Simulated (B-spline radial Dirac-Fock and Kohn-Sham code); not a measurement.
Calculated with a B-spline atomic structure program, using Dirac-Fock energy differences between relaxed states, corrected for Breit and QED terms. Free neutral atoms.

Question: Order these X-ray lines by photon energy, lowest first.
A. Eu Kα2
B. Ho Kα1
C. Cm Lγ5
D. Lr Lβ1
E. Er Kα2
F. Lr Lβ3

Answer: C (21960.5 eV), D (23924.5 eV), F (24221.8 eV), A (40899.7 eV), B (47544.3 eV), E (48218.4 eV).
